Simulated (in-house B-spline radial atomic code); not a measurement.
Removing one electron from Fr7+

Closed shell [Xe] 4f14 5d10 6s2. Computed with a B-spline radial code for spherical atoms: Koopmans values of Dirac-Hartree-Fock plus a diagonal self-energy, in second order or with its direct term screened (direct RPA, with the hole-particle interaction, or full time-dependent Hartree-Fock), linearised in energy; no-pair Dirac-Coulomb Hamiltonian, finite nucleus. Shifts add to the Koopmans value (the ΔSCF shift is orbital relaxation alone); the final value takes TDHF screening with Breit and QED.

Command:
```bash
python run_mb.py task.json out
```
Settings (nuclear radius in fm, box in bohr, cutoff in hartree):
```
basis_form          2
Z                   87
core_configuration  [Xe] 4f14 5d10 6s2
rms_radius          5.6951
mass_number         223
speed_of_light      137.036
box_radius          8.943
lmax                7
intervals           61
virtual_cutoff      30276.0
```

Cost of the run: 110 s on 1 thread of Arm Neoverse V2, on a shared host.

Energies in eV:

| subshell | Koopmans | ΔSCF shift | second order | direct RPA | hole-particle | TDHF | Breit + QED | final |
| --- | --- | --- | --- | --- | --- | --- | --- | --- |
| 6s1/2 | 106.21 | -0.297 | ? | ? | ? | ? | ? | ? |

Question: What does the self-energy do to 6s1/2?

Answer: It shifts the removal energy by 2.740 eV in second order, 1.510 with direct RPA, 1.699 with the hole-particle term and 1.846 with TDHF screening (quasi-particle weight 0.982); Breit and QED add -0.184 eV. The final value is 107.87 eV, against 106 ± 2.1 eV (NIST, tabulated theory).
